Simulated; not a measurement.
Reaction (redistribution): `C[O][In]([OH])[O]C(C)C` + `[F][GaH][O][SiH3]` → `C[O][In]([OH])[O][SiH3]` + `CC(C)[O][GaH][F]`

Isolated molecules relaxed with PBE0-D4/def2-TZVP; ΔE leaves out vibrations. CCSD(T)/CBS is the MP2 limit (def2-TZVPP, def2-QZVPP) plus CCSD(T) − MP2 in def2-TZVPP, frozen cores. DFT in def2-TZVPP. def2 core potentials past Kr. For Ga, In outer-core shells are correlated without core-valence functions, which leaves a few kJ/mol of doubt a bond. Scalar relativity is left out up to krypton. Each species was taken in one conformer, which may not be the lowest.

`C[O][In]([OH])[O]C(C)C`:

Cartesian coordinates in Å:
```
C -0.183 3.549 -1.001
O -0.651 2.425 -1.706
In -0.455 0.590 -1.005
O -1.154 -0.889 -2.115
O 0.416 0.307 0.744
C 0.553 -1.002 1.260
C 1.427 -1.861 0.366
C -0.799 -1.642 1.509
H -0.643 3.651 -0.010
H 0.906 3.539 -0.863
H -0.437 4.443 -1.579
H -1.544 -0.567 -2.933
H 1.062 -0.875 2.226
H 2.387 -1.372 0.188
H 0.934 -2.034 -0.599
H 1.617 -2.839 0.815
H -0.697 -2.612 2.004
H -1.416 -0.998 2.140
H -1.322 -1.813 0.559
```

`[F][GaH][O][SiH3]`:

Z-matrix (Å, degrees):
```
Si
O 1 1.639
H 1 1.485 2 108.0
H 1 1.487 2 111.0 3 -119.5
H 1 1.487 2 111.0 3 119.5
Ga 2 1.763 1 138.2 3 179.9
F 6 1.751 2 113.0 1 0.1
H 6 1.537 2 125.1 1 -179.9
```

`C[O][In]([OH])[O][SiH3]`:

```xyz
13

C     0.071   -1.024   -1.894
O     0.384    0.347   -1.993
In    0.373    1.493   -0.401
O     0.768    3.412   -0.397
O    -0.060    0.692    1.358
Si   -0.455   -0.762    1.973
H     0.738   -1.567   -1.213
H     0.184   -1.463   -2.890
H    -0.961   -1.199   -1.567
H     0.707    3.769    0.494
H    -1.695   -1.304    1.344
H    -0.686   -0.631    3.436
H     0.630   -1.763    1.752
```

`CC(C)[O][GaH][F]`:

Cartesian coordinates in Å:
```
C -1.006 -1.131 -0.072
C 0.446 -0.694 -0.073
C 0.788 0.153 -1.284
O 0.778 -0.022 1.132
Ga 0.080 1.497 1.698
F -1.139 2.229 0.659
H -1.225 -1.725 0.818
H -1.668 -0.259 -0.087
H -1.231 -1.739 -0.952
H 1.080 -1.590 -0.082
H 1.834 0.463 -1.248
H 0.154 1.044 -1.318
H 0.630 -0.409 -2.208
H 0.479 2.183 3.018
```

```json
{"level": "ωB97X-V", "ΔE (kcal/mol)": "-0.2"}
{"level": "CCSD/CBS(def2)", "ΔE (kcal/mol)": "0.3"}
```

Question: What does CCSD(T)/CBS give? (Estimate.)

Answer: the program gave: +0.4 kcal/mol. The listed levels differ from it by -0.6, -0.1 kcal/mol.

Largest T1 diagnostic among the species: 0.016.

CCSD(T)/CBS has its own doubt, a few kJ/mol and more with outer-core shells, so smaller differences from it don't rank the levels.

Wall-clock times of runs on species here (8 to 19 atoms): PBE0-D4/def2-TZVPP single point (4 runs), 2.8 to 23 s each on 2 to 4 threads, plus one NVIDIA H100 GPU for 2 of the runs; CCSD(T)/def2-TZVPP single point (4 runs), 3.7 to 41 s each on one NVIDIA H100 GPU, with 2 to 4 threads; MP2/def2-QZVPP single point (4 runs), 8.1 to 24 s each on 2 to 4 threads, plus one NVIDIA H100 GPU for 3 of the runs; wB97X-V/def2-TZVPP single point (4 runs), 3 to 27 s each on 2 to 4 threads, plus one NVIDIA H100 GPU for 2 of the runs; PBE0-D4/def2-TZVP vibrational analysis, 32 s on one NVIDIA H100 GPU, with 2 threads; PBE0-D4/def2-TZVP relaxation (4 runs), 20 to 42 s each on one NVIDIA H100 GPU, with 2 to 4 threads. The processor was AMD EPYC 7R13 (where recorded). Some hosts and some GPUs were shared, and the program was a development build.
